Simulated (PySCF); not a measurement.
PySCF input (M06-2X/def2-TZVPD):

```python
from pyscf import gto, scf, dft

mol = gto.M(
    atom='''
    N    -0.00000000   -0.00000000   -0.13532734
    H     0.00000000    0.00000000    0.94729136
    ''',
    basis='def2-tzvpd',
    charge=0,
    spin=2,
    symmetry='C2v',
    verbose=4,
)

mf = dft.UKS(mol, xc='m062x').density_fit(auxbasis='def2-universal-jkfit')
mf.grids.level = 4
mf.conv_tol = 1e-9
mf.max_cycle = 100
mf.max_memory = 1500
mf.kernel()
if not mf.converged:
    mf = mf.newton()
    mf.kernel(mf.make_rdm1())
mf.analyze()
```

Output:

```
PySCF version 2.14.0

[INPUT] verbose = 4
[INPUT] num. atoms = 2
[INPUT] num. electrons = 8
[INPUT] charge = 0
[INPUT] spin (= nelec alpha-beta = 2S) = 2
[INPUT] symmetry C2v subgroup None
[INPUT] Mole.unit = angstrom
[INPUT] Symbol           X                Y                Z      unit          X                Y                Z       unit  Magmom
[INPUT]  1 N      0.000000000000   0.000000000000  -0.135327340000 AA    0.000000000000   0.000000000000  -0.255731609766 Bohr   0.0
[INPUT]  2 H      0.000000000000   0.000000000000   0.947291360000 AA    0.000000000000   0.000000000000   1.790121230567 Bohr   0.0

nuclear repulsion = 3.42155597020447
point group symmetry = Coov, use subgroup C2v
symmetry origin: [ 0.0000000e+00  0.0000000e+00 -4.7243153e-09]
symmetry axis x: [1. 0. 0.]
symmetry axis y: [0. 1. 0.]
symmetry axis z: [0. 0. 1.]
num. orbitals of irrep A1 = 22
num. orbitals of irrep A2 = 4
num. orbitals of irrep B1 = 10
num. orbitals of irrep B2 = 10
number of shells = 18
number of NR pGTOs = 63
number of NR cGTOs = 46
basis = def2-tzvpd
ecp = {}

******** <class 'pyscf.df.df_jk.DFSymAdaptedUKS'> ********
method = DFSymAdaptedUKS
initial guess = minao
damping factor = 0
level_shift factor = 0
DIIS = <class 'pyscf.scf.diis.CDIIS'>
diis_start_cycle = 1
diis_space = 8
diis_damp = 0
SCF conv_tol = 1e-09
SCF conv_tol_grad = None
SCF max_cycles = 100
direct_scf = False
number electrons alpha = 5  beta = 3
XC library pyscf.dft.libxc version 7.1.2
    S. Lehtola, C. Steigemann, M. J. T. Oliveira, and M. A. L. Marques,  SoftwareX 7, 1–5 (2018)
XC functionals = m062x
    Y. Zhao and D. G. Truhlar,  Theor. Chem. Acc. 120, 215 (2008)
    Y. Zhao and D. G. Truhlar,  Theor. Chem. Acc. 120, 215 (2008)
radial grids:
    Treutler-Ahlrichs [JCP 102, 346 (1995); DOI:10.1063/1.469408] (M4) radial grids

becke partition: Becke, JCP 88, 2547 (1988); DOI:10.1063/1.454033
pruning grids: <function nwchem_prune>
grids dens level: 4
symmetrized grids: C2v
atomic radii adjust function: <function treutler_atomic_radii_adjust>
small_rho_cutoff = 0
Freeze 0 electrons in irreps []
    8 free electrons in irreps A1 A2 B1 B2
Set gradient conv threshold to 3.16228e-05
tot grids = 43584
******** <class 'pyscf.df.df.DF'> ********
auxbasis = def2-universal-jkfit
init E= -54.9252393290264
alpha HOMO (B1) = -0.223221383008662  LUMO (A1) = 0.0392209066158564
beta  HOMO (A1) = -0.373415608524851  LUMO (B2) = -0.223221383008662

WARN: HOMO -0.223221383008662 >= LUMO -0.223221383008662

WARN: alpha-B1 HOMO -0.223221383008662 > system LUMO -0.223221383008662

WARN: alpha-B2 HOMO -0.223221383008662 > system LUMO -0.223221383008662

cycle= 1 E= -55.1966416756736  delta_E= -0.271  |g|= 0.179  |ddm|= 0.658
alpha HOMO (B2) = -0.456779801309525  LUMO (A1) = 0.0351284195115404
beta  HOMO (A1) = -0.472465097727099  LUMO (B1) = -0.116132970768812
  HOMO = -0.45677980131  LUMO = -0.116132970769  gap/eV = 9.26947
cycle= 2 E= -55.211134443183  delta_E= -0.0145  |g|= 0.106  |ddm|= 0.182
alpha HOMO (B2) = -0.406961260892033  LUMO (A1) = 0.042557445242295
beta  HOMO (A1) = -0.42545276723564  LUMO (B2) = -0.0672889361210804
  HOMO = -0.406961260892  LUMO = -0.0672889361211  gap/eV = 9.24295
cycle= 3 E= -55.2155498309559  delta_E= -0.00442  |g|= 0.0193  |ddm|= 0.0761
alpha HOMO (B2) = -0.413528175904308  LUMO (A1) = 0.042600508315882
beta  HOMO (A1) = -0.425566936246668  LUMO (B1) = -0.0643343633810089
  HOMO = -0.413528175904  LUMO = -0.064334363381  gap/eV = 9.50205
cycle= 4 E= -55.2158839395716  delta_E= -0.000334  |g|= 0.00732  |ddm|= 0.0235
alpha HOMO (B2) = -0.412871976028999  LUMO (A1) = 0.0417133959407607
beta  HOMO (A1) = -0.422099870900318  LUMO (B1) = -0.0608658087329794
  HOMO = -0.412871976029  LUMO = -0.060865808733  gap/eV = 9.57858
cycle= 5 E= -55.2159377832201  delta_E= -5.38e-05  |g|= 0.00156  |ddm|= 0.00971
alpha HOMO (B1) = -0.413208897026063  LUMO (A1) = 0.0416656003326601
beta  HOMO (A1) = -0.422010595014548  LUMO (B1) = -0.0610136989884343
  HOMO = -0.413208897026  LUMO = -0.0610136989884  gap/eV = 9.58372
cycle= 6 E= -55.215941643722  delta_E= -3.86e-06  |g|= 0.000433  |ddm|= 0.00277
alpha HOMO (B2) = -0.413224186175496  LUMO (A1) = 0.041644953418313
beta  HOMO (A1) = -0.421942557615544  LUMO (B2) = -0.061062220180972
  HOMO = -0.413224186175  LUMO = -0.061062220181  gap/eV = 9.58282
cycle= 7 E= -55.2159420203893  delta_E= -3.77e-07  |g|= 9.4e-05  |ddm|= 0.000918
alpha HOMO (B1) = -0.413217422521055  LUMO (A1) = 0.0416192593767732
beta  HOMO (A1) = -0.421915258141887  LUMO (B1) = -0.0610750791258077
  HOMO = -0.413217422521  LUMO = -0.0610750791258  gap/eV = 9.58228
cycle= 8 E= -55.2159420391409  delta_E= -1.88e-08  |g|= 1.02e-05  |ddm|= 0.000253
alpha HOMO (B2) = -0.413219659970247  LUMO (A1) = 0.0416196778447002
beta  HOMO (A1) = -0.421913871318786  LUMO (B2) = -0.0610782237518169
  HOMO = -0.41321965997  LUMO = -0.0610782237518  gap/eV = 9.58226
cycle= 9 E= -55.2159420392513  delta_E= -1.1e-10  |g|= 1.5e-06  |ddm|= 1.74e-05
alpha HOMO (B2) = -0.413219508488285  LUMO (A1) = 0.0416196909306343
beta  HOMO (A1) = -0.421913285692909  LUMO (B2) = -0.0610780751937949
  HOMO = -0.413219508488  LUMO = -0.0610780751938  gap/eV = 9.58226
Extra cycle  E= -55.2159420392532  delta_E= -1.98e-12  |g|= 6.41e-07  |ddm|= 2.29e-06
converged SCF energy = -55.2159420392532  <S^2> = 2.0080701  2S+1 = 3.0053752
**** SCF Summaries ****
Total Energy =                         -55.215942039253235
Nuclear Repulsion Energy =               3.421555970204468
One-electron Energy =                  -81.346365840018748
Two-electron Energy =                   22.708867830561047
Two-electron Coulomb Energy =           29.847546960042354
DFT Exchange-Correlation Energy =       -7.138679129481309
HOMO-LUMO gap [eV] =                     9.582256475012457
Wave-function symmetry = A2
alpha occupancy for each irrep:     A1   A2   B1   B2
                                     3    0    1    1
beta  occupancy for each irrep:     A1   A2   B1   B2
                                     3    0    0    0
**** MO energy ****
alpha MO #1 (A1 #1), energy= -14.8251052113301 occ= 1
alpha MO #2 (A1 #2), energy= -0.940638788095782 occ= 1
alpha MO #3 (A1 #3), energy= -0.479091591681545 occ= 1
alpha MO #4 (B1 #1), energy= -0.413219508488286 occ= 1
alpha MO #5 (B2 #1), energy= -0.413219508488285 occ= 1
alpha MO #6 (A1 #4), energy= 0.0416196909306343 occ= 0
alpha MO #7 (A1 #5), energy= 0.129274523250068 occ= 0
alpha MO #8 (B1 #2), energy= 0.165011458051038 occ= 0
alpha MO #9 (B2 #2), energy= 0.165011458051038 occ= 0
alpha MO #10 (A1 #6), energy= 0.255221909727414 occ= 0
alpha MO #11 (A1 #7), energy= 0.295231179830552 occ= 0
alpha MO #12 (A2 #1), energy= 0.353817220661663 occ= 0
alpha MO #13 (A1 #8), energy= 0.353817323930329 occ= 0
alpha MO #14 (B1 #3), energy= 0.35607135692828 occ= 0
alpha MO #15 (B2 #3), energy= 0.356071356928282 occ= 0
alpha MO #16 (B1 #4), energy= 0.554139675142252 occ= 0
alpha MO #17 (B2 #4), energy= 0.554139675142248 occ= 0
alpha MO #18 (A1 #9), energy= 0.575384090511989 occ= 0
alpha MO #19 (A1 #10), energy= 0.622722082749391 occ= 0
alpha MO #20 (A1 #11), energy= 0.766518193262449 occ= 0
alpha MO #21 (B1 #5), energy= 1.24982057950721 occ= 0
alpha MO #22 (B2 #5), energy= 1.24982057950721 occ= 0
alpha MO #23 (A1 #12), energy= 1.28213496117856 occ= 0
alpha MO #24 (A2 #2), energy= 1.28213548745046 occ= 0
alpha MO #25 (A1 #13), energy= 1.36111117383028 occ= 0
alpha MO #26 (B1 #6), energy= 1.83964228437767 occ= 0
alpha MO #27 (B2 #6), energy= 1.83964228437767 occ= 0
alpha MO #28 (A1 #14), energy= 2.14005263873046 occ= 0
alpha MO #29 (B1 #7), energy= 2.20883841975112 occ= 0
alpha MO #30 (B2 #7), energy= 2.20883841975112 occ= 0
alpha MO #31 (A1 #15), energy= 2.21037079885715 occ= 0
alpha MO #32 (A1 #16), energy= 2.62013961123961 occ= 0
alpha MO #33 (A1 #17), energy= 2.95633653536507 occ= 0
alpha MO #34 (A1 #18), energy= 3.84236954677931 occ= 0
alpha MO #35 (A2 #3), energy= 3.84237279200129 occ= 0
alpha MO #36 (B1 #8), energy= 3.84908187359984 occ= 0
alpha MO #37 (B2 #8), energy= 3.84908187359984 occ= 0
alpha MO #38 (B1 #9), energy= 4.14303317315578 occ= 0
alpha MO #39 (B2 #9), energy= 4.14303317315579 occ= 0
alpha MO #40 (A2 #4), energy= 4.50527785349836 occ= 0
alpha MO #41 (A1 #19), energy= 4.50527990839371 occ= 0
alpha MO #42 (B1 #10), energy= 4.61314514207917 occ= 0
alpha MO #43 (B2 #10), energy= 4.61314514207917 occ= 0
alpha MO #44 (A1 #20), energy= 4.67765936958229 occ= 0
alpha MO #45 (A1 #21), energy= 5.22820188529528 occ= 0
alpha MO #46 (A1 #22), energy= 31.6418394878599 occ= 0
beta  MO #1 (A1 #1), energy= -14.8002553799921 occ= 1
beta  MO #2 (A1 #2), energy= -0.808996325096658 occ= 1
beta  MO #3 (A1 #3), energy= -0.421913285692909 occ= 1
beta  MO #4 (B1 #1), energy= -0.0610780751937944 occ= 0
beta  MO #5 (B2 #1), energy= -0.0610780751937949 occ= 0
beta  MO #6 (A1 #4), energy= 0.034695552601459 occ= 0
beta  MO #7 (A1 #5), energy= 0.127469178753053 occ= 0
beta  MO #8 (B1 #2), energy= 0.169639455487835 occ= 0
beta  MO #9 (B2 #2), energy= 0.169639455487833 occ= 0
beta  MO #10 (A1 #6), energy= 0.211702560736843 occ= 0
beta  MO #11 (A2 #1), energy= 0.267835989307749 occ= 0
beta  MO #12 (A1 #7), energy= 0.267836481590034 occ= 0
beta  MO #13 (A1 #8), energy= 0.305779732458898 occ= 0
beta  MO #14 (B1 #3), energy= 0.335174685484104 occ= 0
beta  MO #15 (B2 #3), energy= 0.335174685484105 occ= 0
beta  MO #16 (B1 #4), energy= 0.527590095083183 occ= 0
beta  MO #17 (B2 #4), energy= 0.527590095083183 occ= 0
beta  MO #18 (A1 #9), energy= 0.555862550314099 occ= 0
beta  MO #19 (A1 #10), energy= 0.621862379741714 occ= 0
beta  MO #20 (A1 #11), energy= 0.748980190942611 occ= 0
beta  MO #21 (B1 #5), energy= 1.27964951876199 occ= 0
beta  MO #22 (B2 #5), energy= 1.27964951876199 occ= 0
beta  MO #23 (A2 #2), energy= 1.31920630517227 occ= 0
beta  MO #24 (A1 #12), energy= 1.31920662333025 occ= 0
beta  MO #25 (A1 #13), energy= 1.36448485309777 occ= 0
beta  MO #26 (B1 #6), energy= 1.85969761736098 occ= 0
beta  MO #27 (B2 #6), energy= 1.85969761736098 occ= 0
beta  MO #28 (A1 #14), energy= 2.20830860751345 occ= 0
beta  MO #29 (A1 #15), energy= 2.23379621821213 occ= 0
beta  MO #30 (B1 #7), energy= 2.29971187147382 occ= 0
beta  MO #31 (B2 #7), energy= 2.29971187147382 occ= 0
beta  MO #32 (A1 #16), energy= 2.6353911093154 occ= 0
beta  MO #33 (A1 #17), energy= 2.98264253125887 occ= 0
beta  MO #34 (A1 #18), energy= 3.89423881124383 occ= 0
beta  MO #35 (A2 #3), energy= 3.89424089278289 occ= 0
beta  MO #36 (B1 #8), energy= 3.92106655952108 occ= 0
beta  MO #37 (B2 #8), energy= 3.92106655952108 occ= 0
beta  MO #38 (B1 #9), energy= 4.23892315452788 occ= 0
beta  MO #39 (B2 #9), energy= 4.23892315452789 occ= 0
beta  MO #40 (A2 #4), energy= 4.70466196924157 occ= 0
beta  MO #41 (A1 #19), energy= 4.70466347346925 occ= 0
beta  MO #42 (B1 #10), energy= 4.74826194654824 occ= 0
beta  MO #43 (B2 #10), energy= 4.74826194654824 occ= 0
beta  MO #44 (A1 #20), energy= 4.82011422297251 occ= 0
beta  MO #45 (A1 #21), energy= 5.3364831430728 occ= 0
beta  MO #46 (A1 #22), energy= 31.650301305623 occ= 0
 ** Mulliken pop alpha/beta on meta-lowdin orthogonal AOs **
 ** Mulliken pop       alpha | beta **
pop of  0 N 1s        0.99998 | 0.99998
pop of  0 N 2s        0.92141 | 0.89928
pop of  0 N 3s        0.00329 | 0.00624
pop of  0 N 4s        0.00030 | 0.00046
pop of  0 N 5s        0.00004 | 0.00004
pop of  0 N 6s        0.00000 | 0.00000
pop of  0 N 2px       0.99333 | 0.00000
pop of  0 N 2py       0.99333 | 0.00000
pop of  0 N 2pz       0.70921 | 0.65921
pop of  0 N 3px       0.00268 | 0.00000
pop of  0 N 3py       0.00268 | 0.00000
pop of  0 N 3pz       0.00012 | 0.00167
pop of  0 N 4px       0.00018 | 0.00000
pop of  0 N 4py       0.00018 | 0.00000
pop of  0 N 4pz       0.00022 | 0.00050
pop of  0 N 3dxy      0.00000 | 0.00000
pop of  0 N 3dyz      0.00138 | 0.00000
pop of  0 N 3dz^2     0.00305 | 0.00295
pop of  0 N 3dxz      0.00138 | 0.00000
pop of  0 N 3dx2-y2    0.00000 | 0.00000
pop of  0 N 4dxy      0.00000 | 0.00000
pop of  0 N 4dyz      0.00020 | 0.00000
pop of  0 N 4dz^2     0.00010 | 0.00012
pop of  0 N 4dxz      0.00020 | 0.00000
pop of  0 N 4dx2-y2    0.00000 | 0.00000
pop of  0 N 5dxy      0.00000 | 0.00000
pop of  0 N 5dyz      0.00002 | 0.00000
pop of  0 N 5dz^2     0.00006 | 0.00014
pop of  0 N 5dxz      0.00002 | 0.00000
pop of  0 N 5dx2-y2    0.00000 | 0.00000
pop of  0 N 4f-3      0.00000 | 0.00000
pop of  0 N 4f-2      0.00000 | 0.00000
pop of  0 N 4f-1      0.00001 | 0.00000
pop of  0 N 4f+0      0.00015 | 0.00020
pop of  0 N 4f+1      0.00001 | 0.00000
pop of  0 N 4f+2      0.00000 | 0.00000
pop of  0 N 4f+3      0.00000 | 0.00000
pop of  1 H 1s        0.35541 | 0.42188
pop of  1 H 2s        0.00440 | 0.00392
pop of  1 H 3s        0.00150 | 0.00141
pop of  1 H 2px       0.00196 | 0.00000
pop of  1 H 2py       0.00196 | 0.00000
pop of  1 H 2pz       0.00016 | 0.00064
pop of  1 H 3px       0.00025 | 0.00000
pop of  1 H 3py       0.00025 | 0.00000
pop of  1 H 3pz       0.00059 | 0.00136
In total             5.00000 | 3.00000
 ** Mulliken atomic charges   ( Nelec_alpha | Nelec_beta ) **
charge of  0N =     -0.20430  (     4.63351      2.57079 )
charge of  1H =      0.20430  (     0.36649      0.42921 )
Dipole moment(X, Y, Z, Debye):  0.00000,  0.00000,  1.50401
```

This state (charge 0, triplet) is run at the relaxed geometry of the species with charge 1 and multiplicity 2.
